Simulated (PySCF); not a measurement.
Metal–ligand bonds in Hf(F)3–Y. All species are isolated molecules in the gas phase. One relaxed conformer stands for each flexible species; it need not be the lowest. Multiplicities are imposed; where one is given, others were not computed. Strings in code marks are SMILES.

The LUMO from two functionals at the same geometries (PBE-D3(BJ)/def2-SVP), both in PySCF: PBE-D3(BJ)/def2-TZVP and TPSSh-D3(BJ)/def2-TZVP. 

| species | PBE-D3(BJ)/def2-TZVP (eV) | TPSSh-D3(BJ)/def2-TZVP (eV) |
|---|---|---|
| Y = NH2 ([Hf(F)3(NH2)]) | -1.57 | -1.05 |
| Y = CH3 | -1.74 | -1.22 |
| Y = OCH3 | -1.26 | -0.75 |
| Y = N(CH3)2 ([Hf(F)3(N(CH3)2)]) | -1.44 | -0.91 |

Over these rows, drawn at random from the members with no instability flagged (it was tested for open shells, ions and some series alone), PBE minus TPSSh-D3(BJ): mean -0.52 eV, from -0.53 eV to -0.51 eV.
